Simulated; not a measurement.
Excited configurations of Fr XLVIII: one electron is placed in a higher orbital outside [Kr] 4d3. The ground configuration is [Kr] 4d4. Calculated with a radial shooting solver on a logarithmic mesh with Libxc functionals: scalar-relativistic Kohn-Sham, r2SCAN, spin-polarised, spherical densities, finite nucleus; open shells are filled with parallel spins first (spin-orbit coupling, left out, can overturn this in heavy ions); meta-GGA in the generalised Kohn-Sham scheme; Fermi nuclear charge, rms radius 5.6951 fm. Excitation = E - E(ground); binding = E(ion) - E, where the ion is the core of charge +48; n* = 48/sqrt(2 binding) in atomic units. These energies are relativistic, and a one-electron ion of charge +48 with no core already has n* below n in this formula (scalar-relativistic equation, point nucleus: 6s 5.944, 6p 5.967, 7s 6.943, 7d 6.982, 7f 6.989).

outer orbital  excitation (eV)  binding (eV)     n*  eigenvalue (eV)
6s                      1388.5        1161.2  5.196          -1151.6
6p                      1461.3        1088.4  5.367          -1079.3
7s                      1733.6        816.05  6.198          -809.49
7d                      1822.9        726.83  6.567          -720.35
7f                      1862.2        687.45  6.753          -680.52

The Delta-SCF ionisation energy is 2549.7 eV (NIST Atomic Spectra Database: 2564 eV, theoretical). Self-interaction in the functional shifts the binding energies and quantum defects, so they are the method's values and not measured ones. Open shells are spherical and high-spin; term and fine-structure splittings are not resolved. Spin-orbit splitting is averaged out at the scalar-relativistic level.

Cost: 7 timed runs behind this took 0.23 to 0.29 s of wall time each (median 0.27 s), on one thread (processor not recorded).
